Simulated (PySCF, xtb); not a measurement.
Al(H)(F)2(AsH3) (AlAsF₂H₄), SMILES [AsH3].[F][AlH][F] (of its parts, which are bonded in the computed structure), neutral, multiplicity 1.

Harmonic wavenumbers (cm⁻¹) from GFN2-xTB (xtb) at its own minimum, in rising order: 50, 67, 108, 132, 176, 198, 227, 572, 608, 684, 843, 941, 985, 1013, 1904, 1935, 1989, 2022.

Problem. What does B3LYP-D3(BJ)/def2-SVP in PySCF give at its own minimum? (Estimate from the structure and the level; the computed values follow.)

Solution. 52, 79, 99, 194, 248, 307, 328, 576, 676, 761, 909, 919, 1013, 1013, 1988, 2258, 2277, 2282. Paired by order, the mean absolute difference is 88 cm⁻¹ and the zero-point energies are 20.7 and 22.8 kcal/mol.
